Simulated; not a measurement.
Consider the formal exchange of groups at a B–C bond: `OC(F)B(F)F` + `C=CF` → `FB(F)F` + `C=CC(O)F`.

Isolated molecules relaxed with PBE0-D4/def2-TZVP; ΔE leaves out vibrations. CCSD(T)/CBS adds triple-zeta CCSD(T) − MP2 to the extrapolated MP2 energy (def2 sets, frozen cores). This one scheme is used for every species. DFT in def2-TZVPP. B3LYP here is the variant with VWN-RPA as its local correlation; programs differ in this. One conformer a species, not always the lowest.

`OC(F)B(F)F`:

Cartesian coordinates in Å:
```
O 0.715 1.201 -0.219
C -0.019 0.060 -0.468
F -1.220 0.378 -1.082
B -0.284 -0.651 0.936
F 0.698 -1.290 1.531
F -1.458 -0.631 1.514
H 1.067 1.546 -1.045
H 0.500 -0.612 -1.167
```

`C=CF`:

Cartesian coordinates in Å:
```
C 0.199 -0.333 -0.584
C -0.185 0.350 0.473
F -0.241 -0.192 1.693
H 0.489 -1.373 -0.512
H 0.226 0.156 -1.548
H -0.489 1.391 0.478
```

`FB(F)F`:

Z-matrix (Å, degrees):
```
B
F 1 1.311
F 1 1.311 2 120.0
F 1 1.311 2 120.0 3 -180.0
```

`C=CC(O)F`:

```xyz
10

C     0.961    0.919   -0.612
C     0.062   -0.044   -0.747
C    -0.509   -0.818    0.401
O    -0.351   -0.231    1.628
F    -1.861   -1.008    0.133
H     1.349    1.450   -1.473
H     1.352    1.197    0.360
H    -0.305   -0.339   -1.725
H    -0.070   -1.818    0.475
H    -0.627    0.690    1.559
```

(1) Is it downhill or uphill in electronic energy at CCSD(T)/CBS, and by how much? (An estimate is asked.)

(2) What do these levels give: r2SCAN-D4, PBE0-D4, B3LYP-D4, B2PLYP, r2SCAN, PBE0, HF/def2-TZVPP, MP2/def2-TZVPP, CCSD/def2-TZVPP, CCSD(T)/def2-TZVPP, MP2/CBS(def2), CCSD/CBS(def2)? (Estimate.)

Largest T1 diagnostic among the species: 0.013.

Results:

(1) Computed: Downhill: ΔE = -2.27 eV.

(2) The program gave: r2SCAN-D4 -2.18, PBE0-D4 -2.15, B3LYP-D4 -2.13, B2PLYP -2.20, r2SCAN -2.18, PBE0 -2.14, HF/def2-TZVPP -2.29, MP2/def2-TZVPP -2.37, CCSD/def2-TZVPP -2.28, CCSD(T)/def2-TZVPP -2.28, MP2/CBS(def2) -2.36, CCSD/CBS(def2) -2.27 eV.

From PBE to PBE0 (25 % exact exchange), in def2-TZVPP and without D4, ΔE moves by −0.11 eV.

Wall-clock times of runs on species here (4 to 10 atoms): PBE0-D4/def2-TZVPP single point (4 runs), 0.35 to 2.1 s each; B3LYP-D4/def2-TZVPP single point (4 runs), 0.4 to 2.7 s each; r2SCAN-D4/def2-TZVPP single point (4 runs), 0.75 to 3.4 s each; PBE0-D4/def2-TZVP relaxation (4 runs), 2.3 to 52 s each; PBE0-D4/def2-TZVP vibrational analysis (3 runs), 5.5 to 83 s each; CCSD(T)/def2-TZVPP single point (4 runs), 2.2 s to 2.1 min each. They ran on 2 to 4 threads of various Arm Neoverse and Intel Xeon processors (where recorded). Some hosts were shared, so the times are rough. The program was a development build.
